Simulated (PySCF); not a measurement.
Al(Cl)2(OH)(MeCN) (C2H4AlCl2NO), SMILES CC#N.[Al]([Cl])([Cl])[OH] (of its parts, which are bonded in the computed structure), neutral, multiplicity 1. Atoms are numbered in the order given.

```xyz
11

Al     0.5317     0.2149    -0.5736
Cl     1.0700     1.9189     0.6001
Cl     1.6687    -1.5436    -0.1422
O     -0.0291     0.4640    -2.1881
H      0.5949     0.7212    -2.8839
C     -3.4482    -0.9074     1.4519
C     -2.2147    -0.5511     0.7848
N     -1.2212    -0.2652     0.2521
H     -3.3684    -1.9317     1.8676
H     -4.2892    -0.8728     0.7312
H     -3.6482    -0.1953     2.2774
```

Coordinates come from a PBE-D3(BJ)/def2-SVP optimisation. One conformer was computed; it need not be the lowest.

Computed with HF/pcSseg-1 (PySCF).

GIAO shieldings, no solvent; atoms alike by connectivity are averaged. δ = σ(ref) − σ: ³⁵Cl against HCl (σ = 958.2 ppm); ¹⁷O against H2O (σ = 333.0 ppm); ¹H against TMS (σ = 31.99 ppm); ¹³C against TMS (σ = 192.6 ppm); ¹⁵N against NH3 (σ = 267.3 ppm), references at their B3LYP-D3(BJ)/def2-TZVP geometries, non-relativistic (without spin–orbit terms, shifts of atoms bonded to Cl or Br come out too high).

Computed chemical shifts:
```
nucleus         atoms  count  δ (ppm)
-------  ------------  -----  -------
³⁵Cl         Cl2, Cl3      2    -54.7
¹⁷O                O4      1     22.4
¹H       H9, H10, H11      3     3.07
¹H                 H5      1     1.73
¹³C                C7      1    134.7
¹³C                C6      1      4.7
¹⁵N                N8      1    238.1
```
